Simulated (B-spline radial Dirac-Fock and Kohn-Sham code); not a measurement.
## Internal conversion coefficients of Mc at 20 keV

Z = 115 (moscovium), transition energy 20 keV. These are calculated numbers from a B-spline atomic structure program; the model is a Dirac-Hartree-Slater potential of the neutral atom with a Latter tail (no hole, which puts coefficients of high multipoles low close above an edge), finite nucleus with surface currents. The K shell is not open to conversion at this energy. Subshells that would emit electrons below 1 keV are left out.

Input of the calculation (task.json; shells as n, l, electrons):

```json
{"items": [{
  "Z": 115,
  "q": 0,
  "cfg": [[1, 0, 2], [2, 0, 2], [2, 1, 6], [3, 0, 2], [3, 1, 6], [3, 2, 10], [4, 0, 2], [4, 1, 6], [4, 2, 10], [4, 3, 14], [5, 0, 2], [5, 1, 6], [5, 2, 10], [5, 3, 14], [6, 0, 2], [6, 1, 6], [6, 2, 10], [7, 0, 2], [7, 1, 3]],
  "A": 290,
  "rrms": 6.1036,
  "do": "conversion",
  "gamma": [20],
  "edges": {"M1": 11549.08, "M2": 11071.5, "M3": 7965.3, "M4": 7171.79, "M5": 6658.85, "N1": 3365.62, "N2": 3121.71, "N3": 2224.91, "N4": 1834.75, "N5": 1693.8, "N6": 1181.72, "N7": 1139.57, "O1": 908.33, "O2": 795.59, "O3": 532.3, "O4": 364.84, "O5": 328.04, "O6": 127.48, "O7": 119.14, "P1": 183.94, "P2": 140.85, "P3": 80.82}
}]}
```

Launch: `python xray2_run.py task.json out`

```csv
subshell,electron energy (keV),E2,E3,E4,M2,M3
M1,8.45,915,29800,456000,166000,8.88e+06
M2,8.93,28100,3.99e+06,1.50e+08,8010,182000
M3,12.03,21600,2.18e+06,7.48e+07,97800,8.09e+07
M4,12.83,417,561000,5.81e+08,2480,818000
M5,13.34,115,1.32e+06,6.50e+08,37.7,2.49e+06
N1,16.63,340,20000,725000,52700,3.57e+06
N2,16.88,8580,1.51e+06,9.18e+07,2950,108000
N3,17.78,6650,745000,3.38e+07,30500,2.65e+07
N4,18.17,148,203000,2.33e+08,910,330000
N5,18.31,36.1,488000,2.59e+08,13.5,937000
N6,18.82,1.78,1440,874000,0.605,4750
N7,18.86,1.88,381,4.46e+06,0.191,67.9
total,,72700,1.22e+07,2.30e+09,395000,1.36e+08
```

Problem. For a pure E2 transition, what fraction of decays emits a photon?

Solution. 1/(1 + α) = 1.38e-05 with the total α = 72700; the total includes the outer subshells that are not listed.
